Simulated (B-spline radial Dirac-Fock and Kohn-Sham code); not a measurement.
## Elastic and transport cross sections of einsteinium for electrons

These are calculated numbers from a radial B-spline solver; the model is relativistic (Dirac) partial waves in the static field of the Dirac-Fock atom with Furness-McCarthy exchange, without polarisation or absorption potentials. Below a few hundred eV the neglected polarisation potential matters, most of all at small angles. σ_tr1 and σ_tr2 weight the cross section with 1 − P₁ and 1 − P₂ of cos θ; "backward" is the share scattered beyond 90°.

| energy (eV) | σ (a₀²) | σ_tr1 (a₀²) | σ_tr2 (a₀²) | σ/σ_tr1 | backward (%) |
| --- | --- | --- | --- | --- | --- |
| 50 | 48.2 | 11.4 | 13.5 | 4.24 | 10 |
| 54.9 | 45.7 | 10.5 | 11.6 | 4.33 | 10 |
| 68 | 40.4 | 9.77 | 8.59 | 4.14 | 12 |
| 70.2 | 39.7 | 9.78 | 8.34 | 4.06 | 12 |
| 82.5 | 36.4 | 10.3 | 7.88 | 3.53 | 14 |
| 100 | 32.6 | 11.5 | 9.02 | 2.82 | 18 |
| 118 | 28.9 | 12.4 | 10.6 | 2.33 | 21 |
| 131 | 26.1 | 12.3 | 11.2 | 2.12 | 23 |
| 151 | 22.3 | 11.4 | 11.1 | 1.97 | 24 |
| 200 | 17.0 | 7.82 | 8.60 | 2.18 | 20 |
| 210 | 16.6 | 7.26 | 8.16 | 2.28 | 18 |
| 300 | 15.7 | 4.78 | 6.42 | 3.29 | 9.9 |
| 324 | 15.8 | 4.54 | 6.27 | 3.47 | 9.3 |
| 336 | 15.8 | 4.46 | 6.21 | 3.55 | 9.1 |
| 346 | 15.8 | 4.39 | 6.16 | 3.61 | 9.1 |
| 435 | 15.8 | 4.05 | 5.72 | 3.90 | 9.9 |
| 500 | 15.5 | 3.89 | 5.35 | 3.99 | 11 |
| 575 | ? | ? | ? | ? | ? |
| 577 | 15.1 | 3.72 | 4.89 | 4.05 | 11 |
| 616 | 14.8 | 3.63 | 4.66 | 4.08 | 11 |
| 753 | 13.9 | 3.31 | 3.93 | 4.18 | 11 |

Problem. Fill in the row for 575 eV.

Solution. σ = 15.1 a₀², σ_tr1 = 3.72 a₀², σ_tr2 = 4.90 a₀², σ/σ_tr1 = 4.05, backward 11 %. The ratio σ/σ_tr1 is roughly the number of elastic collisions that randomise the direction.
